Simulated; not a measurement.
Hg15+, configuration [Kr] 4d10 4f14 5s2 5p3 (the NIST ground configuration). Calculated with a radial shooting solver on a logarithmic mesh with Libxc functionals: scalar-relativistic Kohn-Sham, PBE, spin-unpolarised, spherical densities, point nucleus.

Normalised radial functions P(r) = r R(r), r in bohr:

| r | 4s | 4p | 4d |
|---|---|---|---|
| 0.0006267 | 0.1369 | 0.0028 | 0.0000 |
| 0.0007179 | 0.1515 | 0.0036 | 0.0000 |
| 0.000816 | 0.1666 | 0.0044 | 0.0000 |
| 0.0009349 | 0.1839 | 0.0055 | 0.0000 |
| 0.001071 | 0.2028 | 0.0069 | 0.0000 |
| 0.001227 | 0.2231 | 0.0086 | 0.0000 |
| 0.001395 | 0.2435 | 0.0106 | 0.0001 |
| 0.001598 | 0.2666 | 0.0133 | 0.0001 |
| 0.001831 | 0.2911 | 0.0166 | 0.0001 |
| 0.002081 | 0.3151 | 0.0205 | 0.0002 |
| 0.002384 | 0.3414 | 0.0256 | 0.0003 |
| 0.002731 | 0.3682 | 0.0319 | 0.0004 |
| 0.003129 | 0.3948 | 0.0398 | 0.0006 |
| 0.003556 | 0.4191 | 0.0489 | 0.0008 |
| 0.004074 | 0.4432 | 0.0608 | 0.0012 |
| 0.004668 | 0.4642 | 0.0755 | 0.0017 |
| 0.005305 | 0.4800 | 0.0922 | 0.0024 |
| 0.006078 | 0.4907 | 0.1138 | 0.0035 |
| 0.006963 | 0.4932 | 0.1399 | 0.0050 |
| 0.007978 | 0.4850 | 0.1712 | 0.0072 |
| 0.009067 | 0.4653 | 0.2060 | 0.0100 |
| 0.01039 | 0.4290 | 0.2492 | 0.0142 |
| 0.0119 | 0.3744 | 0.2991 | 0.0202 |
| 0.01353 | 0.3043 | 0.3521 | 0.0279 |
| 0.0155 | 0.2086 | 0.4143 | 0.0392 |
| 0.01775 | 0.0912 | 0.4811 | 0.0547 |
| 0.02034 | -0.0461 | 0.5500 | 0.0757 |
| 0.02312 | -0.1893 | 0.6129 | 0.1020 |
| 0.02649 | -0.3485 | 0.6722 | 0.1387 |
| 0.03035 | -0.5032 | 0.7163 | 0.1864 |
| 0.03449 | -0.6306 | 0.7351 | 0.2431 |
| 0.03951 | -0.7280 | 0.7207 | 0.3175 |
| 0.04527 | -0.7657 | 0.6597 | 0.4072 |
| 0.05186 | -0.7237 | 0.5426 | 0.5113 |
| 0.05895 | -0.5982 | 0.3759 | 0.6194 |
| 0.06753 | -0.3700 | 0.1406 | 0.7385 |
| 0.07737 | -0.0563 | -0.1426 | 0.8509 |
| 0.08794 | 0.2880 | -0.4302 | 0.9363 |
| 0.1007 | 0.6548 | -0.7207 | 0.9862 |
| 0.1154 | 0.9538 | -0.9463 | 0.9717 |
| 0.1322 | 1.1097 | -1.0527 | 0.8714 |
| 0.1503 | 1.0696 | -1.0024 | 0.6845 |
| 0.1722 | 0.7997 | -0.7653 | 0.3850 |
| 0.1973 | 0.3151 | -0.3489 | -0.0044 |
| 0.2242 | -0.2711 | 0.1615 | -0.4221 |
| 0.2569 | -0.9208 | 0.7469 | -0.8710 |
| 0.2943 | -1.4691 | 1.2732 | -1.2650 |
| 0.3372 | -1.8070 | 1.6431 | -1.5459 |
| 0.3832 | -1.8857 | 1.7933 | -1.6716 |
| 0.4391 | -1.7324 | 1.7357 | -1.6479 |
| 0.503 | -1.4097 | 1.4984 | -1.4828 |
| 0.5717 | -1.0428 | 1.1812 | -1.2387 |
| 0.655 | -0.6739 | 0.8249 | -0.9382 |
| 0.7504 | -0.3840 | 0.5137 | -0.6469 |
| 0.8597 | -0.1908 | 0.2827 | -0.4028 |
| 0.9771 | -0.0861 | 0.1423 | -0.2326 |
| 1.119 | -0.0314 | 0.0592 | -0.1147 |
| 1.283 | -0.0095 | 0.0207 | -0.0489 |
| 1.458 | -0.0025 | 0.0065 | -0.0189 |
| 1.67 | -0.0005 | 0.0015 | -0.0058 |
| 1.913 | -0.0001 | 0.0003 | -0.0014 |
| 2.192 | 0.0000 | 0.0000 | -0.0003 |
| 2.491 | 0.0000 | 0.0000 | 0.0000 |
| 2.854 | 0.0000 | 0.0000 | 0.0000 |

4s: eigenvalue -1075.2 eV, 3 radial nodes at r = 0.0195, 0.0791, 0.212 bohr, <r> = 0.398 bohr, 90 % of the charge inside 0.571 bohr. 4p: eigenvalue -882.31 eV, 2 radial nodes at r = 0.0724, 0.216 bohr, <r> = 0.424 bohr, 90 % of the charge inside 0.614 bohr. 4d: eigenvalue -653.61 eV, 1 radial node at r = 0.197 bohr, <r> = 0.446 bohr, 90 % of the charge inside 0.663 bohr.

The calculation behind this took 0.19 s (wall time) on one thread (processor not recorded).
